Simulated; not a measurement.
Species: Se4+. Configuration: [Ar] 3d10 4s2.

All-electron calculation, scalar-relativistic Kohn-Sham, LDA (Slater exchange, VWN5 correlation), spin-polarised, spherical densities, finite nucleus; Fermi nuclear charge, rms radius 4.14 fm. Program: a radial shooting solver on a logarithmic mesh with Libxc functionals.

Energy parts (Ry):
total: -4845.83245
kinetic: 4943.32719
electron-nucleus: -11575.32464
Hartree: 1952.46970
exchange-correlation: -166.30470

Orbitals (lengths in bohr, moments of r in powers of bohr; r(90%) holds 90 % of the orbital's charge):
| orbital | occ. | eigenvalue (Ry) | r(90%) | <r^4> |
|---|---|---|---|---|
| 1s | 2 | -921.4121 | 0.0789 | 0.00001771 |
| 2s | 2 | -121.7683 | 0.303 | 0.003565 |
| 2p | 6 | -107.6829 | 0.280 | 0.002587 |
| 3s | 2 | -19.41762 | 0.857 | 0.2306 |
| 3p | 6 | -15.00814 | 0.902 | 0.2823 |
| 3d | 10 | -7.69315 | 1.03 | 0.5087 |
| 4s | 2 | -4.57132 | 2.30 | 11.92 |
| 4p | 0 | -3.56518 | 2.61 | 19.59 |
| 5s | 0 | -1.89585 | 4.71 | 214.6 |

The highest occupied level is 4s at -62.196 eV. Summed over all electrons, <r^2> = 14.02 bohr^2, which gives a Langevin (diamagnetic) susceptibility term of -11.1 x 10^-6 cm^3/mol. The electron density at the nucleus is 4.01e+04 e/bohr^3 (large components only).

The calculation behind this needed 0.22 s of wall time on one thread of Arm Neoverse N1. The host was shared, so the time is rough.
